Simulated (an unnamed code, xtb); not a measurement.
# C5H6FOS+: which of two isomers lies lower

We compare I, `CCc1s[cH+]oc1F`, a singlet, with II, `CCc1o[cH+]sc1F`, a singlet. Both are isolated ions in the gas phase, relaxed with B3LYP/def2-SVP; the shapes shown needn't be the lowest conformers.

I (Å):

```
atom    x (Å)    y (Å)    z (Å)
   C  -2.0986   1.0882   1.0378
   C  -1.2881  -0.1696   1.3839
   C   0.0785  -0.2084   0.7675
   C   2.0356  -0.2113  -0.7045
   C   1.2903  -0.3052   1.3799
   F   1.5761  -0.3988   2.6312
   O   2.3677  -0.3086   0.5546
   S   0.3815  -0.1081  -0.9596
   H  -3.0760   1.0445   1.5390
   H  -2.2883   1.1671  -0.0451
   H  -1.5863   2.0035   1.3697
   H  -1.1455  -0.2517   2.4732
   H  -1.8365  -1.0769   1.0772
   H   2.8267  -0.2043  -1.4587
```

II (Å):

```xyz
14

C    -2.3957   -0.0957    0.9701
C    -1.4162   -0.4212   -0.1707
C    -0.0143   -0.0102    0.1071
C     1.4975    1.6105    0.5406
C     1.1305   -0.7397    0.2407
F     1.2596   -2.0280    0.1329
O     0.2553    1.3251    0.2924
S     2.5229    0.2779    0.5869
H    -3.4052   -0.4229    0.6840
H    -2.4366    0.9854    1.1699
H    -2.1194   -0.6164    1.8990
H    -1.7339    0.0745   -1.1049
H    -1.3971   -1.5020   -0.3787
H     1.7840    2.6545    0.6955
```

Task: Which of the two would you expect CCSD(T)/def2-SVP + ΔMP2/def2-TZVPP electronic energies to favour?

Result: Structure I; the calculation gives E(II) − E(I) = +3.9 kcal/mol.

Level by level:

```tsv
level	geometry	E(II) − E(I) (kcal/mol)	departure from the last row (kcal/mol)	job, with rough time for the two
GFN2-xTB	GFN2-xTB	+1.1	−2.8	optimisation
HF/STO-3G	GFN2-xTB	−1.7	−5.5	single point, 0.4 s
r2SCAN-D4/def2-SVP	GFN2-xTB	+4.3	+0.5	single point, 2.7 s
B3LYP/def2-SVP	B3LYP/def2-SVP	+3.4	−0.5	optimisation, 91 s
HF/def2-SVP	B3LYP/def2-SVP	+4.9	+1.1	part of the CCSD(T) run
MP2/def2-SVP	B3LYP/def2-SVP	+5.4	+1.6	part of the CCSD(T) run
CCSD(T)/def2-SVP	B3LYP/def2-SVP	+4.7	+0.8	single point
CCSD(T)/def2-SVP + ΔMP2/def2-TZVPP	B3LYP/def2-SVP	+3.9		single point, 53 s
```

As drawn, both hold the same kinds of bond in the same numbers.

HF/STO-3G puts the two in the other order. The largest departure from CCSD(T)/def2-SVP + ΔMP2/def2-TZVPP is that of HF/STO-3G, 5.5 kcal/mol. The last row adds to CCSD(T) the change of the MP2 difference between the two basis sets, here −0.8 kcal/mol.

With thermal terms from frequencies at re-optimised GFN2-xTB minima (ideal gas, soft modes damped towards free rotors, one conformer each, 298.15 K, 1 atm): the zero-point term adds +0.2 kcal/mol; ΔH is +4.1 and ΔG +3.9 kcal/mol.

The correlated steps freeze 12 core orbitals. Programs: unnamed code, xtb 6.7.1; the last row on 4 threads of Intel(R) Xeon(R) Platinum 8375C CPU @ 2.90GHz (Ice Lake) on a shared host.
